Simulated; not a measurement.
Consider the formal exchange of groups at the Al–Ge bond: `[NH2][AlH][GeH2][F]` + propane → `C[CH](C)[AlH][NH2]` + `[F][GeH3]`.

Program: an electronic-structure code. Geometries: PBE0-D4/def2-TZVP. ΔE: electronic, gas phase. CCSD(T)/CBS adds triple-zeta CCSD(T) − MP2 to the extrapolated MP2 energy (def2 sets, frozen cores). Functionals use def2-TZVPP. For Ge outer-core shells are correlated without core-valence functions, which leaves a few kJ/mol of doubt a bond. Scalar relativity is left out up to krypton. One conformer a species, not always the lowest.

`[NH2][AlH][GeH2][F]`:

Z-matrix (Å, degrees):
```
Ge
Al 1 2.486
F 1 1.765 2 103.7
H 1 1.545 2 117.8 3 -114.7
H 1 1.545 2 117.8 3 114.7
N 2 1.760 1 112.4 3 0.1
H 2 1.582 1 126.6 3 -179.9
H 6 1.008 2 122.8 1 -0.0
H 6 1.007 2 126.5 1 180.0
```

`CCC`:

```xyz
11

C     0.335    1.239   -0.061
C     0.493   -0.232    0.284
C    -0.700   -1.067   -0.149
H    -0.549    1.664    0.424
H     0.216    1.379   -1.139
H     1.202    1.824    0.257
H     1.402   -0.622   -0.187
H     0.643   -0.340    1.363
H    -0.570   -2.121    0.107
H    -0.853   -1.003   -1.230
H    -1.619   -0.719    0.333
```

`C[CH](C)[AlH][NH2]`:

Cartesian coordinates in Å:
```
C -1.518 -0.129 0.039
C -0.215 0.538 0.473
C 0.201 0.079 1.872
Al 1.247 0.306 -0.824
N 0.942 -0.544 -2.346
H -1.404 -1.215 -0.047
H -2.322 0.049 0.764
H -1.869 0.238 -0.930
H -0.393 1.623 0.527
H 0.382 -1.001 1.904
H 1.115 0.571 2.217
H -0.581 0.289 2.612
H 2.725 0.838 -0.578
H 1.633 -0.709 -3.060
H 0.056 -0.934 -2.625
```

`[F][GeH3]`:

Cartesian coordinates in Å:
```
F -1.502 0.679 -0.089
Ge 0.083 -0.037 0.005
H -0.087 -1.509 -0.391
H 0.963 0.738 -0.983
H 0.544 0.130 1.458
```

```
             level  ΔE (kJ/mol)  difference from CCSD(T)/CBS
         r2SCAN-D4         55.5                          2.7
        r2SCANh-D4         55.2                          2.4
            B2PLYP         55.4                          2.6
            revPBE         65.5                         12.7
              BLYP         63.7                         10.9
         CAM-B3LYP         56.3                          3.5
       HF/def2-SVP         54.2                          1.4
CCSD(T)/def2-TZVPP         50.9                         -1.9
    MP2/def2-QZVPP         46.0                         -6.8
     MP2/CBS(def2)         47.3                         -5.5
       CCSD(T)/CBS         52.8                            0
```

Task: What do rigid-rotor, harmonic-oscillator terms from PBE0-D4/def2-TZVP frequencies (298.15 K, 1 bar) make of the CCSD(T)/CBS value? (Estimate.)

Result: the program gave: ΔZPE = -10.0 kJ/mol, ΔH = +42.6 kJ/mol, ΔS = -9 J/(mol·K), ΔG = +45.4 kJ/mol. Modes under 50 cm⁻¹ make the entropy rough.

Largest T1 diagnostic among the species: 0.013.

At CCSD(T), def2-SVP lies −5.1 kJ/mol from the extrapolated value and def2-TZVPP −1.9 kJ/mol. The D4 term adds −5.5 kJ/mol with B3LYP and −3.1 kJ/mol with PBE0; it sums over pairs of atoms, weighted by their polarisabilities, and B3LYP, whose exchange is more repulsive, gets the larger term.

B3LYP here is the variant with VWN-RPA as its local correlation; programs differ in this.

CCSD(T)/CBS has its own doubt, a few kJ/mol and more with outer-core shells, so smaller differences from it don't rank the levels.

Wall-clock times of runs on species here (5 to 15 atoms): PBE0-D4/def2-TZVPP single point (4 runs), 1.6 to 7 s each on 2 to 4 threads, plus one NVIDIA H100 GPU for one of the runs; CCSD(T)/def2-SVP single point (4 runs), 1.4 to 20 s each on 2 to 4 threads; r2SCAN-D4/def2-TZVPP single point (4 runs), 2.6 to 8.1 s each on 2 to 4 threads, plus one NVIDIA H100 GPU for one of the runs; MP2/def2-QZVPP single point (4 runs), 8.5 to 22 s each on 2 to 4 threads, plus one NVIDIA H100 GPU for one of the runs; CCSD(T)/def2-TZVPP single point (4 runs), 15 to 55 s each on 2 to 4 threads, plus one NVIDIA H100 GPU for one of the runs; PBE0-D4/def2-TZVP vibrational analysis (4 runs), 36 s to 3.3 min each on 2 to 4 threads, plus one NVIDIA H100 GPU for one of the runs. The processor was AMD EPYC 7R13 (where recorded). Some hosts and some GPUs were shared, and the program was a development build.
